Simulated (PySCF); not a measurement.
Isomers of C4H7FO3, mass 122.038 u with the commonest isotopes. Theory: CAM-B3LYP/def2-SVPD in PySCF (dipole) on a GFN2-xTB geometry, gas phase. One conformer each, none proved a minimum here; rigid rotors.

Task: Order these by dipole moment, largest first.
A. `[F:1][C@H:2]1[CH2:3][O:4][CH2:5][O:6][CH2:7][O:8]1` with F1–C2–C3–O4 -170°, C2–C3–O4–C5 -54°, C3–O4–C5–O6 74°, O4–C5–O6–C7 -91°
B. `[CH3:1][O:2][C@@H:3]1[O:4][CH2:5][O:6][C@@H:7]1[F:8]` with C1–O2–C3–O4 -70°, O2–C3–O4–C5 -96°, C3–O4–C5–O6 -37°, O4–C5–O6–C7 38°, C5–O6–C7–F8 95°
C. `[CH3:1][O:2][C@@H:3]1[CH2:4][O:5][C@H:6]([F:7])[O:8]1` with C1–O2–C3–C4 180°, O2–C3–C4–O5 -122°, C3–C4–O5–C6 20°, C4–O5–C6–F7 86°, O5–C6–O8–C3 33°
D. `[F:1][CH2:2][O:3][CH:4]1[O:5][CH2:6][CH2:7][O:8]1` with F1–C2–O3–C4 71°, C2–O3–C4–O5 -171°, O3–C4–O5–C6 -84°, C4–O5–C6–C7 -25°, O5–C6–C7–O8 5°, C6–C7–O8–C4 16°
E. `[CH3:1][O:2][C@@H:3]1[CH2:4][O:5][C@@H:6]([F:7])[O:8]1` with C1–O2–C3–C4 -178°, O2–C3–C4–O5 -105°, C3–C4–O5–C6 -28°, C4–O5–C6–F7 -85°, O5–C6–O8–C3 -24°

Result: D (3.20 D), C (2.71 D), E (2.40 D), B (2.24 D), A (1.36 D).

Task: Order these by rotational constant C, largest first.
A. `[CH3:1][O:2][C@@H:3]1[O:4][CH2:5][O:6][C@@H:7]1[F:8]` with C1–O2–C3–O4 -70°, O2–C3–O4–C5 -96°, C3–O4–C5–O6 -37°, O4–C5–O6–C7 38°, C5–O6–C7–F8 95°
B. `[CH3:1][O:2][C@@H:3]1[CH2:4][O:5][C@H:6]([F:7])[O:8]1` with C1–O2–C3–C4 180°, O2–C3–C4–O5 -122°, C3–C4–O5–C6 20°, C4–O5–C6–F7 86°, O5–C6–O8–C3 33°
C. `[CH3:1][O:2][C@@H:3]1[CH2:4][O:5][C@@H:6]([F:7])[O:8]1` with C1–O2–C3–C4 -178°, O2–C3–C4–O5 -105°, C3–C4–O5–C6 -28°, C4–O5–C6–F7 -85°, O5–C6–O8–C3 -24°
D. `[F:1][CH2:2][O:3][CH:4]1[O:5][CH2:6][CH2:7][O:8]1` with F1–C2–O3–C4 71°, C2–O3–C4–O5 -171°, O3–C4–O5–C6 -84°, C4–O5–C6–C7 -25°, O5–C6–C7–O8 5°, C6–C7–O8–C4 16°

Result: B (1454 MHz), A (1385 MHz), C (1247 MHz), D (1210 MHz).

Task: Order these by rotational constant A, largest first.
A. `[CH3:1][O:2][C@@H:3]1[O:4][CH2:5][O:6][C@H:7]1[F:8]` with C1–O2–C3–O4 -68°, O2–C3–O4–C5 -91°, C3–O4–C5–O6 -14°, O4–C5–O6–C7 -5°, C5–O6–C7–F8 -97°
B. `[F:1][CH2:2][O:3][CH:4]1[O:5][CH2:6][CH2:7][O:8]1` with F1–C2–O3–C4 71°, C2–O3–C4–O5 -171°, O3–C4–O5–C6 -84°, C4–O5–C6–C7 -25°, O5–C6–C7–O8 5°, C6–C7–O8–C4 16°
C. `[CH3:1][O:2][C@@H:3]1[CH2:4][O:5][C@@H:6]([F:7])[O:8]1` with C1–O2–C3–C4 -178°, O2–C3–C4–O5 -105°, C3–C4–O5–C6 -28°, C4–O5–C6–F7 -85°, O5–C6–O8–C3 -24°
D. `[F:1][C@H:2]1[CH2:3][O:4][CH2:5][O:6][CH2:7][O:8]1` with F1–C2–C3–O4 -170°, C2–C3–O4–C5 -54°, C3–O4–C5–O6 74°, O4–C5–O6–C7 -91°
E. `[CH3:1][O:2][C@@H:3]1[O:4][CH2:5][O:6][C@@H:7]1[F:8]` with C1–O2–C3–O4 -70°, O2–C3–O4–C5 -96°, C3–O4–C5–O6 -37°, O4–C5–O6–C7 38°, C5–O6–C7–F8 95°
F. `[CH3:1][O:2][C@@H:3]1[CH2:4][O:5][C@H:6]([F:7])[O:8]1` with C1–O2–C3–C4 180°, O2–C3–C4–O5 -122°, C3–C4–O5–C6 20°, C4–O5–C6–F7 86°, O5–C6–O8–C3 33°

Result: B (5057 MHz), C (4667 MHz), F (3675 MHz), A (3557 MHz), E (3374 MHz), D (3305 MHz).

```tsv
SMILES	point group	Ia (u·Å²)	Ib (u·Å²)	Ic (u·Å²)	κ	μa (D)	μb (D)	μc (D)
CO[C@@H]1CO[C@@H](F)O1	C1	108.29	350.42	405.33	-0.89	2.29	0.19	0.68
CO[C@@H]1OCO[C@@H]1F	C1	149.77	265.38	364.77	-0.48	1.41	1.39	1.04
F[C@H]1COCOCO1	C1	152.94	251.26	368.76	-0.34	1.21	0.30	0.54
FCOC1OCCO1	C1	99.95	386.00	417.62	-0.95	2.21	1.74	1.52
CO[C@@H]1OCO[C@H]1F	C1	142.09	303.41	367.09	-0.73	2.23	0.58	0.13
CO[C@@H]1CO[C@H](F)O1	C1	137.51	293.83	347.46	-0.76	1.77	1.56	1.33
```

Timing: 6 timed runs behind this (TDDFT CAM-B3LYP/def2-SVPD; inputs of 15 atoms) took 1.7 to 1.8 min of wall time each (median 1.8 min), on one thread of Arm Neoverse N1. The hosts were shared, so the times are rough.
